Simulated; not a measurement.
Question: Valence configurations of Np III (all share [Rn]). All-electron calculation, Dirac Kohn-Sham, PBE, spin-unpolarised, spherical densities, finite nucleus; open shells are shared between the two j in proportion to 2j + 1; Fermi nuclear charge, rms radius 5.7436 fm. Program: a radial shooting solver on a logarithmic mesh with Libxc functionals. Order these by energy: 5f4 6d1; 5f2 6d2 7s0.5 7p0.5; 5f4 7p1; 5f3 6d2; 5f3.5 7s1.5; 5f5; 5f3 7p2; 5f3 7s2; 5f4.5 7s0.5; 5f2.5 6d2 7s0.5.

Answer: From the lowest, in eV above it: 5f5 0.000; 5f4.5 7s0.5 0.273; 5f4 6d1 2.044; 5f3.5 7s1.5 3.258; 5f3 7s2 6.110; 5f3 6d2 6.185; 5f4 7p1 6.324; 5f2.5 6d2 7s0.5 9.135; 5f2 6d2 7s0.5 7p0.5 15.852; 5f3 7p2 17.181. NIST lists [Rn] 5f5 as the ground configuration; this level of theory agrees among the configurations tried. The energies are those of spherical spin-averaged densities, not of single terms.

Time and hardware: 10 timed runs behind this needed 0.25 to 0.29 s of wall time each (median 0.27 s), on one thread (processor not recorded).
